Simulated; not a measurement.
Reactions of ClH4NSn, SMILES `[NH2][SnH2][Cl]`.

Program: an electronic-structure code. Geometries: PBE0-D4/def2-TZVP. ΔE: electronic, gas phase. CCSD(T)/CBS is the MP2 limit (def2-TZVPP, def2-QZVPP) plus CCSD(T) − MP2 in def2-TZVPP, frozen cores. This one scheme is used for every species, atoms too. DFT in def2-TZVPP. Open shells (•) are unrestricted, without spin–orbit coupling. Spin–orbit coupling would lower the free atoms: a little for Cl. Elements past krypton have def2 core potentials. Bonds to Sn, W, Zr are less sure, by a few kJ/mol each and by 10 to 20 or more in all where they break to atoms, as the def2 sets lack core-valence functions. Each species was taken in one conformer, which may not be the lowest. Close contacts that the SMILES don't draw, and that count in the energies: Cl···B 2.18 Å in `[AlH2][BH]CCl`.

```json
{"reaction": "`[NH2][SnH2][Cl]` + `C[BH][AlH2]` → `[NH2][SnH3]` + `[AlH2][BH]CCl`", "CCSD(T)/CBS(def2) (kJ/mol)": "?"}
{"reaction": "`[NH2][SnH2][Cl]` + Cl• → `[NH2][SnH][Cl]`• + HCl", "CCSD(T)/CBS(def2) (kJ/mol)": "-121"}
{"reaction": "`[NH2][SnH2][Cl]` + CH₃OH → `C[O][SnH2][NH2]` + HCl", "CCSD(T)/CBS(def2) (kJ/mol)": "76"}
{"reaction": "`[NH2][SnH2][Cl]` + `[OH][W](=[S])(=[S])[Cl]` → `[NH2][SnH2][OH]` + `[S]=[W](=[S])([Cl])[Cl]`", "CCSD(T)/CBS(def2) (kJ/mol)": "55"}
{"reaction": "`[NH2][SnH2][Cl]` + `C=CCS` → `C=[CH][SnH2][Cl]` + `NCS`", "CCSD(T)/CBS(def2) (kJ/mol)": "?"}
{"reaction": "`[NH2][SnH2][Cl]` + `FCS` → `FC[S][SnH2][Cl]` + NH₃", "CCSD(T)/CBS(def2) (kJ/mol)": "-61"}
{"reaction": "`[NH2][SnH2][Cl]` + `C#[C][Zr]([Cl])([Cl])[Cl]` → `C#[C][SnH2][Cl]` + `[NH2][Zr]([Cl])([Cl])[Cl]`", "CCSD(T)/CBS(def2) (kJ/mol)": "-57"}
{"reaction": "`[NH2][SnH2][Cl]` + `Cl[SiH2][O][SnH3]` → `[Cl][SnH2][Cl]` + `N[SiH2][O][SnH3]`", "CCSD(T)/CBS(def2) (kJ/mol)": "?"}
{"reaction": "`[NH2][SnH2][Cl]` + H₂ → `[Cl][SnH3]` + NH₃", "CCSD(T)/CBS(def2) (kJ/mol)": "-12"}
```

Fill in the missing values. (Estimate.)

The calculation gave: `[NH2][SnH2][Cl]` + `C[BH][AlH2]` → `[NH2][SnH3]` + `[AlH2][BH]CCl`: +168.8 kJ/mol; `[NH2][SnH2][Cl]` + `C=CCS` → `C=[CH][SnH2][Cl]` + `NCS`: +65.3 kJ/mol; `[NH2][SnH2][Cl]` + `Cl[SiH2][O][SnH3]` → `[Cl][SnH2][Cl]` + `N[SiH2][O][SnH3]`: -35.0 kJ/mol.

Largest T1 diagnostic: 0.022, for `[OH][W](=[S])(=[S])[Cl]`.

Wall times of runs on species here (2 to 11 atoms): PBE0-D4/def2-TZVPP single point (25 runs), 0.05 to 17 s each; MP2/def2-QZVPP single point (19 runs), 4.4 to 53 s each; PBE0-D4/def2-TZVP relaxation (25 runs), 0.15 s to 3.3 min each; PBE0-D4/def2-TZVP vibrational analysis (20 runs), 0.15 s to 5.7 min each. They ran on 2 to 4 threads of various AMD EPYC, Arm Neoverse and Intel Xeon processors (where recorded). Some hosts were shared, and the program was a development build.
